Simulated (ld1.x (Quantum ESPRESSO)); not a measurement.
# Pr (Z = 59): RRKJ pseudisation with LDA (PZ), scalar-relativistic reference atom.

Pr, norm-conserving RRKJ (Kleinman–Bylander form), made with ld1.x (Quantum ESPRESSO) 7.5 (LDA (PZ), scalar-relativistic). Core [Kr] 4d10, reference 4f3 5s2 5p6 5d0 6s1 6p0 (charge +1). Waves: 5s (bound): rc 1.50 bohr; 5p (bound): rc 1.60 bohr; 5d (bound, empty): rc 3.05 bohr; 4f (bound): rc 1.75 bohr. Local part: all-electron potential smoothed inside 2.70 bohr (lloc = -2). Core correction: none. rho0 = 0.005.

Occupied shells without a wave of their own: 6s. They enter only through the test configuration that unscreens the potential.

Problem. Does this generation succeed?

Solution. No. ld1.x (Quantum ESPRESSO) 7.5 stopped with "compute_phi: phi has nodes before r_c": the RRKJ expansion in Bessel functions gave a pseudo-wave with a node inside its radius. Before that it printed "This function has    1 nodes for 0 < r <    1.604".

Run time: the run behind this lasted 0.18 s of wall time on one thread (processor not recorded).
